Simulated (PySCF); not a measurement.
Bonds broken one at a time in the series cyclopropyl-X. Gas-phase values, no solvent. One relaxed conformer stands for each flexible species; it need not be the lowest. Strings in code marks are SMILES. All members: neutral, multiplicity 1. Level: TPSSh-D3(BJ)/def2-TZVP (PySCF), beside PBE-D3(BJ)/def2-TZVP // TPSSh-D3(BJ)/def2-TZVP (PySCF) at the same geometries. 

```csv
species,"HOMO–LUMO gap, PBE (eV)","HOMO–LUMO gap, TPSSh-D3(BJ) (eV)"
`O=CC1CC1` (O–C–C–C torsion 147°),4.01,5.38
`[SeH]C1CC1` (H–Se–C–C torsion 141°),4.66,5.72
`BC1CC1` (H–B–C–C torsion 33°),5.02,6.23
`C=CC1CC1` (C–C–C–C torsion 146°),5.14,6.17
`SC1CC1` (H–S–C–C torsion 143°),5.26,withheld
`ClC1CC1`,6.15,7.40
`N#CC1CC1`,6.71,7.83
`[SiH3]C1CC1`,7.12,8.20
```

### Question
Fit y = a + b·x, y being the HOMO–LUMO gap at the first level, to the 7 complete rows by least squares, with x = the PBE value in eV. Give a, b and the rms residual, and predict the withheld value.

### Answer
Means of the 7 rows: x̄ = 5.5443, ȳ = 6.7043 eV. Σ(x − x̄)² = 7.783 and Σ(x − x̄)(y − ȳ) = 7.4574, so b = 0.958 and a = ȳ − b·x̄ = 1.393 eV. The rms residual is 0.104 eV. At x = 5.26 the line gives 6.43 eV. The run for `SC1CC1` (H–S–C–C torsion 143°) gave 6.43 eV, so the line is off by 0.00 eV, within twice the rms residual.

Codes: PySCF.
